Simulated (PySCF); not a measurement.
# Radial density of Cm⁵⁸⁺ (curium, charge +58)

TPSSh, [Kr] 4d2, high-spin 3F determinant. All numbers are calculated (PySCF 2.14, scalar relativity by spin-free X2C-1e, in an even-tempered Gaussian basis (18 s from 8.9 bohr⁻², ratio 2.5; 14 p from 12 bohr⁻², ratio 2.5; 8 d from 12 bohr⁻², ratio 2.5; 4 f from 47 bohr⁻², ratio 2.7; 3 g from 70 bohr⁻², ratio 2.7)).

| r (bohr) | 4πr²ρ (e/bohr) | 4πr²(ρα − ρβ) |
| --- | --- | --- |
| 0.0114 | 133.4 | 0.0042 |
| 0.0192 | 128.1 | 0.0584 |
| 0.0323 | 181.9 | 0.5017 |
| 0.0543 | 160.6 | 2.4263 |
| 0.0913 | 158.3 | 3.7286 |
| 0.154 | 119.0 | -0.0067 |
| 0.258 | 56.57 | 8.9094 |
| 0.435 | 12.62 | 2.5201 |
| 0.731 | 0.03303 | 0.0102 |

Densities and radii are taken from the X2C orbitals without a picture-change correction, which distorts them close to the nucleus.

Spin-orbit coupling is strong in this species (close to jj coupling), so the high-spin LS determinant is a model state, not a physical level.

Q: Where is the radial spin density 4πr²(ρα − ρβ) most negative, and why is it negative at all?

A: Around r = 0.154 bohr, down to -0.0067 e/bohr: exchange with the open shell polarises the paired shells in an unrestricted calculation.
